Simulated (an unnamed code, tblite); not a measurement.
Removing and adding an electron: C₁₀H₁₆, a cluster cut from cubic diamond. The state is a singlet with charge 0. Geometry: PBE-D4/def2-SVP. The unnamed code, gas phase; energy differences of separate SCF runs; the oxidised species was run as a doublet alone; the reduced species was run as a doublet alone.

Cartesian coordinates in Å:
```
C -0.595 0.397 -1.369
C 0.239 -1.526 0.035
C -0.985 0.393 1.123
C 1.341 0.736 0.211
C -1.577 0.788 -0.245
C -0.744 -1.130 1.155
C -0.356 -1.126 -1.331
C 0.744 1.130 -1.155
C 1.577 -0.788 0.245
C 0.356 1.126 1.331
H -1.024 0.682 -2.354
H 0.411 -2.623 0.060
H -1.694 0.675 1.931
H 2.307 1.266 0.363
H -2.554 0.281 -0.399
H -1.774 1.882 -0.274
H -1.707 -1.672 1.027
H -0.336 -1.432 2.145
H -1.312 -1.667 -1.504
H 0.335 -1.424 -2.150
H 1.455 0.873 -1.971
H 0.588 2.230 -1.200
H 2.302 -1.079 -0.546
H 2.027 -1.083 1.218
H 0.193 2.226 1.330
H 0.784 0.865 2.324
```

The xTB rows come from tblite. Single mean-field runs in def2-TZVP are fitted with def2-universal-jkfit. HOMO above LUMO, or a gap near zero within one spin, warns that the state may not be the lowest or that an electron is smeared out.

```csv
level,−HOMO (eV),vertical IE (eV),−LUMO (eV),vertical EA (eV),HOMO–LUMO gap (eV),IE − EA (eV)
GFN1-xTB,11.93,14.35,3.04,0.81,8.89,13.53
GFN2-xTB,10.81,13.11,-1.44,-3.73,12.24,16.83
```

Task: Estimate the rows for PBE-D4/def2-TZVP, PBE0-D4/def2-TZVP.

Result: 
```
            level  −HOMO (eV)  vertical IE (eV)  −LUMO (eV)  vertical EA (eV)  HOMO–LUMO gap (eV)  IE − EA (eV)                                                                   remarks
 PBE-D4/def2-TZVP        6.51              9.00        0.06             -1.52                6.46         10.53  HOMO above zero (-1 doublet), gap within one spin near zero (+1 doublet)
PBE0-D4/def2-TZVP        7.77              9.49       -0.73             -1.85                8.50         11.34                                              HOMO above zero (-1 doublet)
```

   A HOMO above zero means that the electron is unbound at that level or that self-interaction error raises the level; the energy of removing that electron tells which. Raw xTB energy differences between charge states are shifted by several eV; the methods need an empirical correction for them. Sets without diffuse functions give affinities that are too small. A negative affinity means that the extra electron isn't bound; its size then hangs on the basis.

Wall-clock times with 26 atoms in the input: PBE-D4/def2-TZVP single point in the unnamed code (3 runs), 5.5 to 13 s each on one NVIDIA H100 GPU, with 2 threads; PBE0-D4/def2-TZVP single point in the unnamed code (3 runs), 4.6 to 17 s each on one NVIDIA H100 GPU, with 2 threads. They ran on 2 threads of AMD EPYC 7R13, plus one NVIDIA H100 GPU. The hosts and some GPUs were shared with other jobs. The unnamed code was a development build.
